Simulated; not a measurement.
Computed order of ionisation of americium. At each step one electron was removed from each of the four highest sub-shells of the ion before, moves of one valence electron (up to charge 6) and mostly the configuration listed by NIST too were tried, and the lowest configuration was kept. Code: a radial shooting solver on a logarithmic mesh with Libxc functionals. Model: scalar-relativistic Kohn-Sham, PBE, spin-polarised, spherical densities, finite nucleus; Fermi nuclear charge, rms radius of each element as measured or else 0.836 A^(1/3) + 0.57 fm. Open shells are filled with parallel spins first.

species,lowest configuration found,NIST configuration,margin to the next tried (eV),IE (eV),NIST IE (eV),kind
Am,[Rn] 5f7 7s2,same,1.671,5.818,5.974,exp.
Am+,[Rn] 5f7 7s1,same,2.240,12.232,11.7,semi-emp.
Am2+,[Rn] 5f7,same,3.965,24.034,21.7,semi-emp.
Am3+,[Rn] 5f6,same,8.640,38.384,36.8,semi-emp.
Am4+,[Rn] 5f5,same,12.795,54.063,50,theory
Am5+,[Rn] 5f4,same,12.896,70.866,68,theory
Am6+,[Rn] 5f3,same,10.897,88.658,95,theory
Am7+,[Rn] 5f2,[Hg] 5f3 6p5 lies 8.643 eV higher,8.643,107.34,110,theory
Am8+,[Rn] 5f1,differs (not computed),6.168,126.83,125,theory
Am9+,[Rn],differs (not computed),3.503,147.74,141,theory
Am10+,[Hg] 6p5,differs (not computed),37.944,162.75,163,theory
Am11+,[Hg] 6p4,differs (not computed),38.959,177.87,184,theory
Am12+,[Hg] 6p3,differs (not computed),39.987,197.41,206,theory
Am13+,[Hg] 6p2,same,36.784,213.35,225,theory

Reference values: NIST Atomic Spectra Database (exp. = measured, semi-emp. = semi-empirical, theory = theoretical value adopted there). Open shells are spherical and high-spin; term and fine-structure splittings are not resolved. Spin-orbit splitting is averaged out at the scalar-relativistic level. Tried without a valid solution: [Rn] 5f8 7s1.

Beside tabulated values, note that scalar-relativistic runs lack spin-orbit coupling.

Time and hardware: 15 timed runs behind this took 0.38 to 5.5 s of wall time each (median 0.39 s), on one thread (processor not recorded).
